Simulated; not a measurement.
Consider the redistribution: `[F][Zn][C]1=CC1` + `CO[SiH3]` → `[CH3][Zn][F]` + `[SiH3]OC1=CC1`.

Gas-phase electronic energies from the program, PBE0-D4/def2-TZVP geometries. CBS: MP2 limit from def2 TZ/QZ plus the TZ coupled-cluster correction, frozen cores. Functionals use def2-TZVPP. B3LYP here is the variant with VWN-RPA as its local correlation; programs differ in this. Scalar relativity is left out up to krypton. One conformer a species, not always the lowest.

`[F][Zn][C]1=CC1`:

```xyz
8

F    -1.321    3.065    1.883
Zn   -0.696    1.722    0.958
C    -0.035    0.273   -0.015
C     0.523   -0.218   -1.079
C     0.211   -1.235   -0.052
H     0.940   -0.042   -2.057
H     1.012   -1.658    0.554
H    -0.634   -1.907   -0.193
```

`CO[SiH3]`:

Z-matrix (Å, degrees):
```
C
O 1 1.408
H 1 1.091 2 108.3
H 1 1.096 2 111.5 3 119.2
H 1 1.096 2 111.5 3 -119.2
Si 2 1.642 1 122.4 3 -179.7
H 6 1.481 2 106.5 1 179.8
H 6 1.490 2 110.9 1 59.7
H 6 1.490 2 110.9 1 -60.1
```

`[CH3][Zn][F]`:

```xyz
6

C     0.207   -0.423    0.571
Zn   -0.328    0.670   -0.904
F    -0.820    1.673   -2.258
H     1.169   -0.895    0.364
H     0.304    0.180    1.475
H    -0.532   -1.205    0.752
```

`[SiH3]OC1=CC1`:

Z-matrix (Å, degrees):
```
Si
O 1 1.672
H 1 1.478 2 104.4
H 1 1.483 2 110.2 3 119.3
H 1 1.483 2 110.2 3 -119.3
C 2 1.324 1 121.2 3 -180.0
C 6 1.481 2 144.1 1 0.0
C 6 1.285 2 149.2 1 -180.0
H 7 1.093 6 120.2 2 -75.1
H 7 1.093 6 120.2 2 75.1
H 8 1.074 6 153.2 2 -0.0
```

```
             level  ΔE (kJ/mol)  difference from CCSD(T)/CBS
         r2SCAN-D4         -8.1                         -8.6
          B3LYP-D4         -5.5                         -6.0
            B2PLYP         -1.0                         -1.5
              PBE0         -7.8                         -8.3
    MP2/def2-TZVPP          0.5                          0.0
SCS-MP2/def2-TZVPP          5.5                          5.0
   CCSD/def2-TZVPP          5.2                          4.7
     HF/def2-QZVPP         14.9                         14.4
    MP2/def2-QZVPP         -1.4                         -1.9
    CCSD/CBS(def2)          2.4                          1.9
       CCSD(T)/CBS          0.5                            0
```

Largest T1 diagnostic among the species: 0.016.

In def2-TZVPP, CCSD(T) changes the Hartree–Fock value by −12.2 kJ/mol (the triples alone add −1.9 kJ/mol) and MP2 by −15.0 kJ/mol. From PBE to PBE0 (25 % exact exchange), in def2-TZVPP and without D4, ΔE moves by +4.6 kJ/mol.

CCSD(T)/CBS has its own doubt, a few kJ/mol, so smaller differences from it don't rank the levels.

Wall times of runs on species here (6 to 11 atoms): PBE0-D4/def2-TZVPP single point (4 runs), 0.75 to 7 s each; B3LYP-D4/def2-TZVPP single point (4 runs), 1.1 to 9.5 s each; r2SCAN-D4/def2-TZVPP single point (4 runs), 1.4 to 8.5 s each; PBE0-D4/def2-TZVP relaxation (4 runs), 5.5 to 57 s each; PBE0-D4/def2-TZVP vibrational analysis (3 runs), 15 to 83 s each; CCSD(T)/def2-TZVPP single point (2 runs), 40 s to 2 min each. They ran on 2 to 4 threads of various Arm Neoverse and Intel Xeon processors (where recorded). Some hosts were shared with other jobs. The program was a development build.
